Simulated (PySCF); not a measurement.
# What settings do to a single point of Eu(NC)3

The sound run of Eu(NC)3 (singlet in the valence; each metal's 4f electrons, 6 of them, lie in its core potential, out of spins and levels) uses PySCF 2.14.0, RKS r2SCAN, Eu lcecp-1-SVP with ECP52, N def2-SVP, C def2-SVP; non-relativistic Hamiltonian with scalar-relativistic core potentials where named; density fitting; no spin-orbit coupling, grid (50, 194), threshold 1e-8 Eh and 55 cycles, at the relaxed geometry:

```xyz
7

Eu    0.0000    0.0000    0.0000
N     2.2447    0.0000    0.0000
C     3.4359   -0.0001    0.0000
N    -1.1223    1.9440    0.0000
C    -1.7179    2.9756    0.0000
N    -1.1224   -1.9440    0.0000
C    -1.7180   -2.9755    0.0000
```

There Eu1 has a Mulliken charge of 1.40 e and the dipole about the centre of mass is 0.00 D. Each run below changes one thing and starts from free metal ions and neutral atoms unless it says otherwise; with 55 cycles, smearing, a level shift and second-order steps follow where DIIS fails, and their cycles count. Energy shifts count from the sound run. On f atoms grids over 110 angular points are at least (60, 302).

```json
{"change": "all coordinates × 1.12", "outcome": "converged", "cycles": "9", "energy shift (eV)": "3.62", "largest force component (eV/Å)": "9.52", "charge on Eu1 (e)": "1.50", "dipole about the centre of mass (D)": "0.00"}
{"change": "grid (15, 26)", "outcome": "converged", "cycles": "10", "energy shift (eV)": "1.96", "largest force component (eV/Å)": "4.81", "charge on Eu1 (e)": "1.38", "dipole about the centre of mass (D)": "0.69"}
```

Question: One further run converged with energy shift (eV) 158.41, largest force component (eV/Å) 689.60, charge on Eu1 (e) 2.88, dipole about the centre of mass (D) 1.83. Which change was it?
A. start from a density of up to 30 smeared cycles (not counted)
B. C3 put 0.8 Å from Eu1, limit 84 cycles
C. threshold 1e-05

Answer: B.

Question: And the other changes listed?

Answer: 
```csv
change,outcome,cycles,energy shift (eV),largest force component (eV/Å),charge on Eu1 (e),dipole about the centre of mass (D)
threshold 1e-05,converged,7,0.0000,0.00,1.40,0.00
start from a density of up to 30 smeared cycles (not counted),converged,7,0.0000,0.00,1.40,0.00
```

Unsound on purpose, so not properties of the compound: grid (15, 26); C3 put 0.8 Å from Eu1, limit 84 cycles.

Forces carry noise of the integration grid, about 0.01 to 0.03 eV/Å.

No frequency check is given that shows the relaxed geometry to be a minimum. An lcecp potential fixes the number of 4f electrons, so in runs with it no electron can move into or out of that shell.

Run times: 7 timed runs behind this (inputs of 7 atoms) needed 4.2 to 40 s of wall time each (median 7.2 s), on 2 threads of Arm Neoverse V2. The hosts were shared, so the times are rough.
